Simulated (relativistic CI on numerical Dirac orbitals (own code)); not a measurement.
## Sensitivity of the levels of At⁵⁵⁺ to α and to the nuclear radius

Computed by Dirac-Coulomb-Breit CI, separate exchange-only KLI orbitals for each configuration, derivatives by finite differences, unscaled Slater integrals, QED left out (own radial code, finite nucleus).

Configuration list (outside the closed core [Ar] 3d10): 4s², 4s4p, 4p², 4s4d, 4s4f, 4d², 4p4d, 4f². Levels of other configurations are missing.

With x = (α/α₀)² − 1 an excitation energy changes as ω = ω₀ + qx; K = 2q/ω₀ is the relative enhancement. Terms are leading LS components, so labels can repeat. The field-shift factor is F = δν/δ⟨r²⟩ for the transition from the lowest level.

Lowest level 4s² ¹S0.

```
    Level  ω₀ (cm⁻¹)   q (cm⁻¹)      K  F (GHz/fm²)
4s4p ³P°0     921815     224900  0.488        -6440
4s4p ³P°1     999375     243600  0.487        -6470
  4p² ³P0    2102617     485600  0.462       -13000
4s4p ³P°2    2606763  2.428e+06   1.86        -7110
4s4p ¹P°1    2781353  2.426e+06   1.74        -7120
  4p² ³P1    3721204  2.673e+06   1.44       -13600
  4p² ¹D2    3733626  2.667e+06   1.43       -13300
 4s4d ³D1    4212691   2.52e+06    1.2        -7070
 4s4d ³D2    4260531  2.545e+06   1.19        -7250
 4s4d ³D3    4563410  2.885e+06   1.26        -7050
 4s4d ¹D2    4650374  2.913e+06   1.25        -7340
4p4d ³F°2    5180682  2.756e+06   1.06       -13600
4p4d ³D°1    5363315  2.773e+06   1.03       -13600
```

At this charge energies of transitions that change n are usually good to better than 1 %, and those within a shell (Δn = 0) to a few per cent.
